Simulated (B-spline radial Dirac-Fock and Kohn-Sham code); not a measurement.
**3p3/2 emission of No⁷⁺**

System: nobelium as No⁷⁺, configuration [Rn] 5f9.

Model: independent-particle rates on relativistic LDA orbitals of the hole state (multipoles up to L = 3, Coulomb Auger matrix elements, transition energies from Dirac-Fock). Program: a B-spline atomic structure program.

```
      line  multipole  energy (eV)  width (meV)  share (%)
     M3-M4         E1        681.7        0.199     0.0761
     M3-M5         E1        967.2         5.56       2.12
     M3-N1         E1       3609.4         42.2       16.1
     M3-N2         E2       3817.6        0.161     0.0615
     M3-N3         E2       4239.3        0.139     0.0532
     M3-N4         E1       4564.3         18.9       7.20
Mγ (M3-N5)         E1       4638.3          137       52.4
     M3-N6         E2       5067.7        0.428      0.163
     M3-N7         E2       5087.9         2.55      0.973
     M3-O1         E1       5221.2         11.4       4.37
     M3-O3         E2       5420.6       0.0433     0.0165
     M3-O4         E1       5553.6         4.74       1.81
     M3-O5         E1       5570.4         35.6       13.6
     M3-P1         E1       5664.1         2.70       1.03
     M3-O7         E2       5721.6        0.187     0.0715
```

The listed lines hold 100.0 % of the radiative rate. The radiative width is 0.262 eV in the length form and 0.261 eV in the velocity form; the two differ because the transition energies are not eigenvalue differences of the potential that gave the orbitals.

Values without a named source are computed, but for edge energies of neutral atoms, which are taken from tables.
